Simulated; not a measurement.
Results of a calculation; reference values are marked as such.
Task: Ionisation of neutral radium, [Rn] 7s2, to Ra+, [Rn] 7s1, under several functionals. Scalar-relativistic Kohn-Sham, spin-polarised, spherical densities, finite nucleus; open shells are filled with parallel spins first (spin-orbit coupling, left out, can overturn this in heavy ions); a radial shooting solver on a logarithmic mesh with Libxc functionals. The NIST Atomic Spectra Database gives 5.278 eV (measured). Rank these functionals by the error of their Delta-SCF ionisation energy: LDA (Slater exchange, Perdew-Wang correlation); exchange-only PBE; XLYP; B86b exchange with PBE correlation; AM05; PBE; LDA (Slater exchange, Perdew-Zunger correlation); TASK exchange with Perdew-Wang LDA correlation; OLYP; revPBE; exchange-only LDA.

Result: From best to worst: PBE 5.290 eV (+0.012); B86b exchange with PBE correlation 5.296 eV (+0.018); XLYP 5.309 eV (+0.031); revPBE 5.208 eV (-0.070); AM05 5.207 eV (-0.071); LDA (Slater exchange, Perdew-Wang correlation) 5.492 eV (+0.214); OLYP 5.059 eV (-0.219); LDA (Slater exchange, Perdew-Zunger correlation) 5.505 eV (+0.227); exchange-only PBE 4.698 eV (-0.580); TASK exchange with Perdew-Wang LDA correlation 4.510 eV (-0.768); exchange-only LDA 4.505 eV (-0.774).

Timing: 22 timed runs behind this needed 0.26 to 0.35 s of wall time each (median 0.28 s), on one thread (processor not recorded).
